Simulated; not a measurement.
Reaction (formal exchange of groups at the Si–Si bond): `B[SiH2][SiH2]CF` + `N#CSC#N` → `B[SiH2]SC#N` + `N#C[SiH2]CF`

Computed with an electronic-structure code on PBE0-D4/def2-TZVP structures; ΔE is electronic, products minus reactants. CBS: MP2 limit from def2 TZ/QZ plus the TZ coupled-cluster correction, frozen cores. This one scheme is used for every species. One conformer a species, not always the lowest. Close contacts that the SMILES don't draw, and that count in the energies: F···B 1.84 Å in `B[SiH2][SiH2]CF`; S···B 2.08 Å in `B[SiH2]SC#N`.

| species | CCSD(T)/def2-TZVPP energy (Eh) |
| --- | --- |
| `B[SiH2][SiH2]CF` | -745.42348 |
| `N#CSC#N` | -583.08310 |
| `B[SiH2]SC#N` | -806.64346 |
| `N#C[SiH2]CF` | -521.92159 |

(1) Work out ΔE.

Largest T1 diagnostic among the species: 0.016.

Answers

(1) ΔE = (-806.64346) + (-521.92159) − (-745.42348) − (-583.08310) = -0.05847 Eh = -153.5 kJ/mol. CCSD(T)/CBS gives -158.5 kJ/mol.

From PBE to PBE0 (25 % exact exchange), in def2-TZVPP and without D4, ΔE moves by −6.5 kJ/mol. The D4 term adds +3.1 kJ/mol with B3LYP and +1.8 kJ/mol with PBE0; it sums over pairs of atoms, weighted by their polarisabilities, and B3LYP, whose exchange is more repulsive, gets the larger term.

B3LYP here is the variant with VWN-RPA as its local correlation; programs differ in this.

Wall-clock times of runs on species here (5 to 13 atoms): PBE0-D4/def2-TZVPP single point (4 runs), 1.6 to 5 s each on 2 to 4 threads; PBE0-D4/def2-TZVP vibrational analysis (3 runs), 48 s to 3.3 min each on 2 threads. They ran on various AMD EPYC and Arm Neoverse processors. The hosts were shared with other jobs. The program was a development build.
